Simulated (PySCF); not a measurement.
PySCF input for C3H3BrF2, SMILES FC(F)/C=C\Br, PBE/def2-TZVP. Coordinates come from a B3LYP-D3(BJ)/def2-SVP optimisation. The structure was generated by enumeration; whether it is a known compound was not checked. Other conformers were not sampled.

```python
import numpy as np
from pyscf import gto, scf, dft, lo
from pyscf.data import radii
from pyscf.prop.polarizability import rks as pol

mol = gto.M(
    atom='''
    F    -0.32142304    2.46695147   -1.09610410
    C    -0.26933689    1.65980713    0.00000000
    F    -0.32142305    2.46695147    1.09610409
    C     1.01991070    0.90331455    0.00000000
    C     1.16899739   -0.42080236    0.00000001
    Br   -0.24698179   -1.68271544   -0.00000000
    H    -1.15724370    1.00813456   -0.00000001
    H     1.92026296    1.52721822    0.00000001
    H     2.14953095   -0.89935468    0.00000001
    ''',
    basis='def2-TZVP',
    charge=0,
    spin=0,
    symmetry=True,
    max_memory=1600,
    verbose=4,
)
mf = dft.RKS(mol, xc='pbe').density_fit(auxbasis='def2-universal-jkfit')
mf.grids.level = 3
mf.conv_tol = 1e-10
mf.max_cycle = 100
mf.kernel()
mf.analyze()

# [left out here: the lines that compute and print the populations, bond orders and multipoles]
```

Log of the run:

```
[...]
MO #174 (A' #112), energy= 3.86447607846752 occ= 0
MO #175 (A" #63), energy= 3.88819712802955 occ= 0
MO #176 (A' #113), energy= 3.89564727285456 occ= 0
MO #177 (A' #114), energy= 3.92517369954266 occ= 0
MO #178 (A' #115), energy= 3.93406022160015 occ= 0
MO #179 (A" #64), energy= 3.96612796622776 occ= 0
MO #180 (A' #116), energy= 4.1212444702276 occ= 0
MO #181 (A" #65), energy= 4.12844986483746 occ= 0
MO #182 (A' #117), energy= 4.24284925076877 occ= 0
MO #183 (A' #118), energy= 4.32550060707734 occ= 0
MO #184 (A" #66), energy= 4.35566944536384 occ= 0
MO #185 (A' #119), energy= 4.44535933432003 occ= 0
MO #186 (A' #120), energy= 4.47468968749579 occ= 0
MO #187 (A' #121), energy= 4.52683202989353 occ= 0
MO #188 (A' #122), energy= 4.67167354637405 occ= 0
MO #189 (A' #123), energy= 4.87467389352625 occ= 0
MO #190 (A' #124), energy= 5.06203475186474 occ= 0
MO #191 (A" #67), energy= 5.1727401256144 occ= 0
MO #192 (A" #68), energy= 6.7163404102932 occ= 0
MO #193 (A" #69), energy= 6.71994170175 occ= 0
MO #194 (A' #125), energy= 6.72524543806884 occ= 0
MO #195 (A' #126), energy= 6.73606434904125 occ= 0
MO #196 (A" #70), energy= 6.74088863126176 occ= 0
MO #197 (A" #71), energy= 6.75270285005704 occ= 0
MO #198 (A' #127), energy= 6.81396812065168 occ= 0
MO #199 (A' #128), energy= 6.90146329379902 occ= 0
MO #200 (A' #129), energy= 6.94338797600355 occ= 0
MO #201 (A' #130), energy= 7.07986786880281 occ= 0
MO #202 (A" #72), energy= 7.09789602485252 occ= 0
MO #203 (A" #73), energy= 7.15754783727766 occ= 0
MO #204 (A' #131), energy= 7.21019845815409 occ= 0
MO #205 (A" #74), energy= 7.34915702714112 occ= 0
MO #206 (A' #132), energy= 7.4582654494595 occ= 0
MO #207 (A" #75), energy= 8.1286004746362 occ= 0
MO #208 (A" #76), energy= 8.19074229703971 occ= 0
MO #209 (A' #133), energy= 8.22796803264894 occ= 0
MO #210 (A' #134), energy= 8.27647478617727 occ= 0
MO #211 (A" #77), energy= 8.53133318688234 occ= 0
MO #212 (A' #135), energy= 8.63552634320556 occ= 0
MO #213 (A" #78), energy= 8.66559786904247 occ= 0
MO #214 (A' #136), energy= 8.7774190638134 occ= 0
MO #215 (A' #137), energy= 8.82705809640517 occ= 0
MO #216 (A" #79), energy= 8.849054063072 occ= 0
MO #217 (A' #138), energy= 21.7299086875861 occ= 0
MO #218 (A' #139), energy= 22.218324862496 occ= 0
MO #219 (A' #140), energy= 22.4252747512282 occ= 0
MO #220 (A" #80), energy= 56.5852935143635 occ= 0
MO #221 (A' #141), energy= 56.7237318220436 occ= 0
 ** Mulliken pop on meta-lowdin orthogonal AOs  **
 ** Mulliken pop  **
pop of  0 F 1s            1.99995
pop of  0 F 2s            1.84612
pop of  0 F 3s            0.00477
pop of  0 F 4s            0.00066
pop of  0 F 5s            0.00004
pop of  0 F 2px           1.95388
pop of  0 F 2py           1.77816
pop of  0 F 2pz           1.67529
pop of  0 F 3px           0.00375
pop of  0 F 3py           0.00237
pop of  0 F 3pz           0.00200
pop of  0 F 4px           0.00009
pop of  0 F 4py           0.00013
pop of  0 F 4pz           0.00018
pop of  0 F 3dxy          0.00053
pop of  0 F 3dyz          0.00296
pop of  0 F 3dz^2         0.00189
pop of  0 F 3dxz          0.00083
pop of  0 F 3dx2-y2       0.00069
pop of  0 F 4dxy          0.00006
pop of  0 F 4dyz          0.00036
pop of  0 F 4dz^2         0.00022
pop of  0 F 4dxz          0.00009
pop of  0 F 4dx2-y2       0.00008
pop of  0 F 4f-3          0.00001
pop of  0 F 4f-2          0.00004
pop of  0 F 4f-1          0.00015
pop of  0 F 4f+0          0.00005
pop of  0 F 4f+1          0.00002
pop of  0 F 4f+2          0.00008
pop of  0 F 4f+3          0.00001
pop of  1 C 1s            1.99987
pop of  1 C 2s            0.94716
pop of  1 C 3s            0.00812
pop of  1 C 4s            0.00041
pop of  1 C 5s            0.00008
pop of  1 C 2px           1.09191
pop of  1 C 2py           0.82369
pop of  1 C 2pz           0.64755
pop of  1 C 3px           0.00887
pop of  1 C 3py           0.01078
pop of  1 C 3pz           0.01375
pop of  1 C 4px           0.00056
pop of  1 C 4py           0.00042
pop of  1 C 4pz           0.00027
pop of  1 C 3dxy          0.00421
pop of  1 C 3dyz          0.00334
pop of  1 C 3dz^2         0.00531
pop of  1 C 3dxz          0.00450
pop of  1 C 3dx2-y2       0.00189
pop of  1 C 4dxy          0.00018
pop of  1 C 4dyz          0.00035
pop of  1 C 4dz^2         0.00020
pop of  1 C 4dxz          0.00012
pop of  1 C 4dx2-y2       0.00043
pop of  1 C 4f-3          0.00070
pop of  1 C 4f-2          0.00026
pop of  1 C 4f-1          0.00097
pop of  1 C 4f+0          0.00035
pop of  1 C 4f+1          0.00005
pop of  1 C 4f+2          0.00009
pop of  1 C 4f+3          0.00015
pop of  2 F 1s            1.99995
pop of  2 F 2s            1.84612
pop of  2 F 3s            0.00477
pop of  2 F 4s            0.00066
pop of  2 F 5s            0.00004
pop of  2 F 2px           1.95388
pop of  2 F 2py           1.77816
pop of  2 F 2pz           1.67529
pop of  2 F 3px           0.00375
pop of  2 F 3py           0.00237
pop of  2 F 3pz           0.00200
pop of  2 F 4px           0.00009
pop of  2 F 4py           0.00013
pop of  2 F 4pz           0.00018
pop of  2 F 3dxy          0.00053
pop of  2 F 3dyz          0.00296
pop of  2 F 3dz^2         0.00189
pop of  2 F 3dxz          0.00083
pop of  2 F 3dx2-y2       0.00069
pop of  2 F 4dxy          0.00006
pop of  2 F 4dyz          0.00036
pop of  2 F 4dz^2         0.00022
pop of  2 F 4dxz          0.00009
pop of  2 F 4dx2-y2       0.00008
pop of  2 F 4f-3          0.00001
pop of  2 F 4f-2          0.00004
pop of  2 F 4f-1          0.00015
pop of  2 F 4f+0          0.00005
pop of  2 F 4f+1          0.00002
pop of  2 F 4f+2          0.00008
pop of  2 F 4f+3          0.00001
pop of  3 C 1s            1.99985
pop of  3 C 2s            0.99687
pop of  3 C 3s            0.00453
pop of  3 C 4s            0.00071
pop of  3 C 5s            0.00009
pop of  3 C 2px           1.05415
pop of  3 C 2py           1.05473
pop of  3 C 2pz           1.01671
pop of  3 C 3px           0.00435
pop of  3 C 3py           0.00623
pop of  3 C 3pz           0.00346
pop of  3 C 4px           0.00049
pop of  3 C 4py           0.00113
pop of  3 C 4pz           0.00027
pop of  3 C 3dxy          0.00078
pop of  3 C 3dyz          0.00107
pop of  3 C 3dz^2         0.00233
pop of  3 C 3dxz          0.00036
pop of  3 C 3dx2-y2       0.00169
pop of  3 C 4dxy          0.00056
pop of  3 C 4dyz          0.00021
pop of  3 C 4dz^2         0.00016
pop of  3 C 4dxz          0.00024
pop of  3 C 4dx2-y2       0.00034
pop of  3 C 4f-3          0.00115
pop of  3 C 4f-2          0.00009
pop of  3 C 4f-1          0.00064
pop of  3 C 4f+0          0.00037
pop of  3 C 4f+1          0.00054
pop of  3 C 4f+2          0.00003
pop of  3 C 4f+3          0.00025
pop of  4 C 1s            1.99986
pop of  4 C 2s            1.04579
pop of  4 C 3s            0.00414
pop of  4 C 4s            0.00114
pop of  4 C 5s            0.00010
pop of  4 C 2px           0.99915
pop of  4 C 2py           1.02299
pop of  4 C 2pz           1.03343
pop of  4 C 3px           0.00406
pop of  4 C 3py           0.00526
pop of  4 C 3pz           0.00068
pop of  4 C 4px           0.00064
pop of  4 C 4py           0.00142
pop of  4 C 4pz           0.00029
pop of  4 C 3dxy          0.00175
pop of  4 C 3dyz          0.00125
pop of  4 C 3dz^2         0.00261
pop of  4 C 3dxz          0.00094
pop of  4 C 3dx2-y2       0.00241
pop of  4 C 4dxy          0.00052
pop of  4 C 4dyz          0.00014
pop of  4 C 4dz^2         0.00012
pop of  4 C 4dxz          0.00006
pop of  4 C 4dx2-y2       0.00019
pop of  4 C 4f-3          0.00098
pop of  4 C 4f-2          0.00003
pop of  4 C 4f-1          0.00068
pop of  4 C 4f+0          0.00044
pop of  4 C 4f+1          0.00055
pop of  4 C 4f+2          0.00002
pop of  4 C 4f+3          0.00034
pop of  5 Br 1s           1.99997
pop of  5 Br 2s           1.99923
pop of  5 Br 3s           1.99780
pop of  5 Br 4s           1.91741
pop of  5 Br 5s           0.00262
pop of  5 Br 6s           0.00183
pop of  5 Br 2px          1.99998
pop of  5 Br 2py          1.99998
pop of  5 Br 2pz          1.99998
pop of  5 Br 3px          1.99966
pop of  5 Br 3py          1.99968
pop of  5 Br 3pz          1.99975
pop of  5 Br 4px          1.53622
pop of  5 Br 4py          1.61379
pop of  5 Br 4pz          1.91685
pop of  5 Br 5px          0.00399
pop of  5 Br 5py          0.00291
pop of  5 Br 5pz          0.00112
pop of  5 Br 6px          0.00028
pop of  5 Br 6py          0.00036
pop of  5 Br 6pz          0.00018
pop of  5 Br 3dxy         1.99986
pop of  5 Br 3dyz         1.99988
pop of  5 Br 3dz^2        1.99988
pop of  5 Br 3dxz         1.99988
pop of  5 Br 3dx2-y2      1.99986
pop of  5 Br 4dxy         0.00405
pop of  5 Br 4dyz         0.00223
pop of  5 Br 4dz^2        0.00160
pop of  5 Br 4dxz         0.00187
pop of  5 Br 4dx2-y2      0.00133
pop of  5 Br 5dxy         0.00013
pop of  5 Br 5dyz         0.00004
pop of  5 Br 5dz^2        0.00003
pop of  5 Br 5dxz         0.00003
pop of  5 Br 5dx2-y2      0.00049
pop of  5 Br 6dxy         0.00002
pop of  5 Br 6dyz         0.00001
pop of  5 Br 6dz^2        0.00001
pop of  5 Br 6dxz         0.00001
pop of  5 Br 6dx2-y2      0.00002
pop of  5 Br 4f-3         0.00034
pop of  5 Br 4f-2         0.00021
pop of  5 Br 4f-1         0.00015
pop of  5 Br 4f+0         0.00014
pop of  5 Br 4f+1         0.00015
pop of  5 Br 4f+2         0.00001
pop of  5 Br 4f+3         0.00029
pop of  6 H 1s            0.86768
pop of  6 H 2s            0.00629
pop of  6 H 3s            0.00343
pop of  6 H 2px           0.00095
pop of  6 H 2py           0.00044
pop of  6 H 2pz           0.00051
pop of  7 H 1s            0.84153
pop of  7 H 2s            0.00617
pop of  7 H 3s            0.00304
pop of  7 H 2px           0.00050
pop of  7 H 2py           0.00028
pop of  7 H 2pz           0.00023
pop of  8 H 1s            0.83880
pop of  8 H 2s            0.00587
pop of  8 H 3s            0.00329
pop of  8 H 2px           0.00058
pop of  8 H 2py           0.00034
pop of  8 H 2pz           0.00015
 [note: PySCF takes these on meta-Lowdin orbitals]
 ** Mulliken atomic charges  **
charge of    0F =     -0.27547
charge of    1C =      0.42350
charge of    2F =     -0.27547
charge of    3C =     -0.15438
charge of    4C =     -0.13197
charge of    5Br =     -0.00612
charge of    6H =      0.12070
charge of    7H =      0.14825
charge of    8H =      0.15096
Dipole moment(X, Y, Z, Debye):  1.22556, -1.27256, -0.00000
Mulliken charges [-0.1597  0.2397 -0.1597 -0.1676 -0.081  -0.0389  0.0777  0.1357  0.1539] spin [0. 0. 0. 0. 0. 0. 0. 0. 0.]
lowdin charges [ 0.1667 -0.4918  0.1667 -0.1949 -0.4004  0.3291  0.124   0.1618  0.139 ] spin [0. 0. 0. 0. 0. 0. 0. 0. 0.]
meta_lowdin charges [-0.2755  0.4235 -0.2755 -0.1544 -0.132  -0.0061  0.1207  0.1482  0.151 ] spin [0. 0. 0. 0. 0. 0. 0. 0. 0.]
IAO charges [-0.2881  0.4208 -0.2881 -0.1899 -0.2009  0.0351  0.1486  0.1802  0.1823] spin [0. 0. 0. 0. 0. 0. 0. 0. 0.]
bond order F1-C2: Mayer 1.112, Wiberg (Lowdin) 1.732
bond order C2-F3: Mayer 1.112, Wiberg (Lowdin) 1.732
bond order F1-C4: Mayer -0.002, Wiberg (Lowdin) 0.126
bond order C2-C4: Mayer 0.997, Wiberg (Lowdin) 1.208
bond order F3-C4: Mayer -0.002, Wiberg (Lowdin) 0.126
bond order C2-C5: Mayer 0.040, Wiberg (Lowdin) 0.229
bond order C4-C5: Mayer 1.889, Wiberg (Lowdin) 2.096
bond order C4-Br6: Mayer 0.106, Wiberg (Lowdin) 0.245
bond order C5-Br6: Mayer 1.101, Wiberg (Lowdin) 1.647
bond order C2-H7: Mayer 0.972, Wiberg (Lowdin) 0.855
bond order C4-H8: Mayer 0.914, Wiberg (Lowdin) 0.801
bond order C5-H8: Mayer 0.011, Wiberg (Lowdin) 0.123
bond order C4-H9: Mayer 0.007, Wiberg (Lowdin) 0.119
bond order C5-H9: Mayer 0.924, Wiberg (Lowdin) 0.860
dipole / D [ 1.2256 -1.2726 -0.    ] traceless quadrupole (Buckingham) / D A [[ 9.4819  1.8196  0.    ]
 [ 1.8196 -6.1124  0.    ]
 [ 0.      0.     -3.3695]]
ESP charges [-0.207   0.3827 -0.207  -0.1442 -0.2865 -0.0032  0.0699  0.1686  0.2267]
Isotropic polarizability 58.761079094
Polarizability anisotropy 32.9327582741
 [note: both in bohr^3; this anisotropy is taken from the diagonal elements only (54.84, 79.43, 42.01) and omits the xy element (5.74), so it depends on the axes and is below the rotation-invariant value]
```

The run converged.
